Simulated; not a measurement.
The numbers below are computed, except where a source is named.
Kinetic energies: the exact non-interacting value of the Kohn-Sham orbitals and orbital-free approximations, as 100 (|E| - |E exact|)/|E exact|, negative where the magnitude is too small. Species: Au [Xe] 4f14 5d10 6s1; I2+ [Kr] 4d10 5s2 5p3; Sg6+ [Rn] 5f14; Mg2+ [Ne]. Code: a radial shooting solver on a logarithmic mesh with Libxc functionals. Model: non-relativistic Kohn-Sham, PBE, spin-polarised, spherical densities, point nucleus. Every spin shell is full or empty, so the densities are truly spherical. Functionals are evaluated on that one density, not self-consistently.

| functional | Au | I2+ | Sg6+ | Mg2+ |
|---|---|---|---|---|
| exact (hartree) | 17864.8 | 6916.48 | 35916.7 | 198.777 |
| Thomas-Fermi | -4.65 | -5.21 | -4.20 | -7.91 |
| von Weizsacker | -64.44 | -59.22 | -67.80 | -33.37 |
| TF + vW | +30.91 | +35.57 | +28.00 | +58.72 |
| TF + vW/9 | -0.69 | -0.68 | -0.63 | -0.50 |
| TF + vW/5 | +2.47 | +2.95 | +2.24 | +5.42 |
| LC94 | +0.01 | +0.06 | +0.04 | +0.10 |
| APBEK | +0.04 | +0.11 | +0.06 | +0.23 |
| Perdew 92 | -0.69 | -0.67 | -0.62 | -0.49 |
| Thakkar | -0.79 | -0.60 | -0.84 | -0.01 |
| Pearson | -0.85 | -0.91 | -0.75 | -1.98 |
| LKT | +15.98 | +18.76 | +14.33 | +34.48 |
| PG1 | +12.45 | +14.73 | +11.15 | +28.25 |
| Ernzerhof | -0.48 | -0.41 | -0.44 | +0.34 |

Cost: 4 timed runs behind this needed 0.16 to 0.46 s of wall time each, on one thread (processor not recorded).
